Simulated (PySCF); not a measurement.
Species: C₉H₉ (doublet state).
Geometry (GFN2-xTB, Å), atoms numbered from 1 in this order:
```xyz
18
C9H9 angstrom
C     -0.982    2.606   -0.169
C     -0.979    1.416   -0.303
C     -0.972   -0.003   -0.491
C      0.231   -0.515   -1.279
C      1.460   -0.317   -0.546
C      2.465   -0.146    0.127
C      3.593    0.036    0.849
C     -2.301   -0.695   -0.667
C     -1.533   -0.870    0.607
H     -0.985    3.647   -0.045
H      0.103   -1.581   -1.497
H      0.286    0.020   -2.236
H      3.675    0.860    1.536
H      4.424   -0.640    0.755
H     -3.193   -0.088   -0.645
H     -2.354   -1.524   -1.358
H     -1.902   -0.385    1.498
H     -1.046   -1.816    0.792
```

The hyperfine couplings belong to this conformer and change with its torsions.

The species is `C#CC1(C[C]=C=C)CC1` [radical].

The calculation used PySCF 2.14.0, UKS B3LYP, pcH-1 on C H, non-relativistic, mean-field spin-orbit, GIAO. Geometry: GFN2-xTB, one conformer, isolated molecule. GFN2-xTB frequencies show an imaginary mode (35i cm⁻¹), so this geometry is no minimum at that level. The geometry wasn't refined by DFT: couplings that depend on bond lengths, twists or pyramidal angles can differ widely from those at the functional's own minimum. No stability test was run, so a lower SCF solution isn't excluded.

**Question.** Predict the first-order ENDOR lines of C6, C7, C5, C4, C3, C2, H14, H13, H11/H12 and H15/H17 under fast tumbling at B = 3338.0 mT (W band).

**Answer.** ν± = |νn ± a/2|, one line for each electron-spin manifold; νn = |g_N| × 7.62259 MHz/T × B.

```json
{"nuclei": "C6", "isotope": "13C", "g_N": "1.4048", "νn (MHz)": "35.74", "a_iso (MHz)": "-64.67", "lower line (MHz)": "3.41", "upper line (MHz)": "68.08"}
{"nuclei": "C7", "isotope": "13C", "g_N": "1.4048", "νn (MHz)": "35.74", "a_iso (MHz)": "62.71", "lower line (MHz)": "4.39", "upper line (MHz)": "67.10"}
{"nuclei": "C5", "isotope": "13C", "g_N": "1.4048", "νn (MHz)": "35.74", "a_iso (MHz)": "46.40", "lower line (MHz)": "12.54", "upper line (MHz)": "58.94"}
{"nuclei": "C4", "isotope": "13C", "g_N": "1.4048", "νn (MHz)": "35.74", "a_iso (MHz)": "-19.19", "lower line (MHz)": "26.15", "upper line (MHz)": "45.34"}
{"nuclei": "C3", "isotope": "13C", "g_N": "1.4048", "νn (MHz)": "35.74", "a_iso (MHz)": "15.20", "lower line (MHz)": "28.14", "upper line (MHz)": "43.35"}
{"nuclei": "C2", "isotope": "13C", "g_N": "1.4048", "νn (MHz)": "35.74", "a_iso (MHz)": "-0.85", "lower line (MHz)": "35.32", "upper line (MHz)": "36.17"}
{"nuclei": "H14", "isotope": "1H", "g_N": "5.5857", "νn (MHz)": "142.12", "a_iso (MHz)": "-52.26", "lower line (MHz)": "115.99", "upper line (MHz)": "168.25"}
{"nuclei": "H13", "isotope": "1H", "g_N": "5.5857", "νn (MHz)": "142.12", "a_iso (MHz)": "-52.23", "lower line (MHz)": "116.01", "upper line (MHz)": "168.24"}
{"nuclei": "H11/H12", "isotope": "1H", "g_N": "5.5857", "νn (MHz)": "142.12", "a_iso (MHz)": "49.50", "lower line (MHz)": "117.37", "upper line (MHz)": "166.87"}
{"nuclei": "H15/H17", "isotope": "1H", "g_N": "5.5857", "νn (MHz)": "142.12", "a_iso (MHz)": "1.15", "lower line (MHz)": "141.55", "upper line (MHz)": "142.70"}
```

The rows for 13C, of low natural abundance, apply to labelled samples.

**Question.** Which pairs are centred on the nuclear Larmor frequency, and which on half the coupling?

**Answer.** Centred on νn, since |a| < 2νn: C6, C7, C5, C4, C3, C2, H14, H13, H11/H12 and H15/H17. No pair has |a| > 2νn.

**Question.** At what field would the lower line of H14 fall to zero frequency?

**Answer.** Where νn = |a|/2, that is B = 26.13 MHz/(5.5857 × 7.62259 MHz/T) = 614 mT, as far as first order holds there.

Means are taken over nuclei equivalent by connectivity, which assumes that they swap fast. H13 and H14 aren't averaged: C7 is flat or nearly so (angle sum 360°), and its turn about the short C7–C6 bond (1.35 Å) is taken as slow. The 1H value of +49.5 MHz is a mean of couplings from 24.4 to 74.6 MHz in this one geometry, not an average over conformers.

Largest spin populations (Mulliken): C7 (+0.79), C5 (+0.53) and C6 (-0.26). The angles at C7 add up to 360.0°, so it is planar; its axial dipolar tensor and the negative couplings of its protons fit spin in a p orbital normal to that plane.

The SMILES draws the unpaired electron on C5; the largest computed Mulliken spin population is on C7 (0.79 against 0.53).

Cost: the PySCF run behind this (18 atoms in its input) took 1.7 min of wall time on one thread of Arm Neoverse V1, with a peak memory of 0.99 GiB. The host was shared, so the time is rough.
